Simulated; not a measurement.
Stepwise reaction of `[SH][Zn][SH]` with hydrogen chloride, as a gas-phase model of exchange steps in deposition or etching. ΔE in kJ/mol; ΔG adds harmonic PBE0-D4 terms to CCSD(T)/CBS, at 1 bar.

Gas-phase electronic energies from the program, PBE0-D4/def2-TZVP geometries. CBS: MP2 limit from def2 TZ/QZ plus the TZ coupled-cluster correction, frozen cores. This one scheme is used for every species. Functionals use def2-TZVPP. B3LYP here is the variant with VWN-RPA as its local correlation; programs differ in this. Scalar relativity is left out up to krypton. One conformer a species, not always the lowest.

```
step                                     reaction  PBE-D4  B3LYP-D4  ωB97M-V  CCSD(T)/CBS  ΔG(500 K)
   1  `[SH][Zn][SH]` + HCl → `[SH][Zn][Cl]` + H₂S   -29.3     -36.3    -37.0        -37.3      -40.5
```

Give the row of step 2, `[SH][Zn][Cl]` + HCl → `[Cl][Zn][Cl]` + H₂S. (Estimate.)

Computed: 
```tsv
step	reaction	PBE-D4	B3LYP-D4	ωB97M-V	CCSD(T)/CBS	ΔG(500 K)
2	`[SH][Zn][Cl]` + HCl → `[Cl][Zn][Cl]` + H₂S	-25.8	-32.5	-33.4	-34.4	-27.0
```

By hand: ΔE of the 2 steps together at CCSD(T)/CBS.

(-37.3) + (-34.4) = -71.7 kJ/mol, or -35.8 kJ/mol a step.

In ΔE the steps differ by no more than 2.9 kJ/mol. All are downhill at CCSD(T)/CBS. ΔG lies between -40.5 and -27.0 kJ/mol a step. PBE-D4 differs from CCSD(T)/CBS by 8.0 to 8.6 kJ/mol a step. Isolated molecules leave out the surface, adducts and barriers. Largest T1 diagnostic: 0.014.

Wall times of runs on species here (2 to 5 atoms): CCSD(T)/def2-TZVPP single point (2 runs), 0.25 to 0.3 s each on 2 threads; PBE0-D4/def2-TZVP vibrational analysis (5 runs), 1.5 s to 2.1 min each on 2 to 4 threads. The processor was Arm Neoverse V2 (where recorded). Some hosts were shared, so the times are rough. The program was a development build.
